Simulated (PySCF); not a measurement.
Members of one family of related compounds. Theory: PySCF, TDDFT CAM-B3LYP/def2-SVPD, vertical, gas phase, core orbitals frozen in the response. Geometries: GFN2-xTB; one conformer of each isolated species. Triplets are in the Tamm–Dancoff approximation.

Question: Rank by computed LUMO energy, lowest first.
A. `CC(C)[SiH2]O[SiH3]`
B. `O=C([SiH2]O[SiH3])C(F)(F)F`
C. `C/N=C\[SiH2]O[SiH3]`
D. `[SiH3]O[SiH2]CCl`
E. `CC(=O)N[SiH2]O[SiH3]`

Answer: B (-1.18 eV), C (0.31 eV), D (0.54 eV), E (0.73 eV), A (0.94 eV).

| SMILES | LUMO (eV) | T1 (eV) | S1 (eV) | α (au) | f (S1) | first f ≥ 0.01 (nm) | S1 mainly |
| --- | --- | --- | --- | --- | --- | --- | --- |
| O=C([SiH2]O[SiH3])C(F)(F)F | -1.18 | 2.71 | 3.41 | 81.0 | 0.001 | 191 | H→L (94%) |
| C/N=C\[SiH2]O[SiH3] | 0.31 | 3.32 | 4.10 | 86.7 | 0.000 | 200 | H→L (96%) |
| [SiH3]O[SiH2]CCl | 0.54 | 6.17 | 6.74 | 80.4 | 0.013 | 184 | H→L (60%) |
| CC(=O)N[SiH2]O[SiH3] | 0.73 | 5.35 | 5.81 | 87.1 | 0.001 | 170 | H→L+3 (91%) |
| CC(C)[SiH2]O[SiH3] | 0.94 | 6.80 | 7.06 | 90.4 | 0.003 | 149 | H→L (81%) |

H and L stand for HOMO and LUMO.

- `O=C([SiH2]O[SiH3])C(F)(F)F`: Löwdin shares by element: HOMO oxygen 41% or more, carbon 26%, silicon 11% or more (atoms not listed hold the other 21%); LUMO carbon 43%, oxygen 35% or more, silicon 9% or more.
- `C/N=C\[SiH2]O[SiH3]`: Löwdin shares by element: HOMO nitrogen 50%, carbon 24%, silicon 9% or more (atoms not listed hold the other 17%); LUMO nitrogen 32%, carbon 30% or more, silicon 16% or more, hydrogen 6% or more (atoms not listed hold the other 16%).
- `[SiH3]O[SiH2]CCl`: Löwdin shares by element: HOMO chlorine 50%, carbon 21%, silicon 10% or more, oxygen 8%; LUMO silicon 43%, oxygen 9%, chlorine 8% (atoms not listed hold the other 40%).
- `CC(=O)N[SiH2]O[SiH3]`: Löwdin shares by element: HOMO oxygen 64% or more, carbon 19%, nitrogen 6%; LUMO silicon 50%, oxygen 9% or more, hydrogen 8% or more (atoms not listed hold the other 33%).
- `CC(C)[SiH2]O[SiH3]`: Löwdin shares by element: HOMO carbon 34% or more, silicon 18% or more, oxygen 16% (atoms not listed hold the other 33%); LUMO silicon 46%, oxygen 9%, hydrogen 8% or more (atoms not listed hold the other 37%).

Cost: 5 timed runs behind this (TDDFT CAM-B3LYP/def2-SVPD; inputs of 12 to 18 atoms) took 27 s to 2.1 min of wall time each (median 96 s), on one thread of various AMD EPYC and Arm Neoverse processors. The hosts were shared with other jobs, which can slow a run.
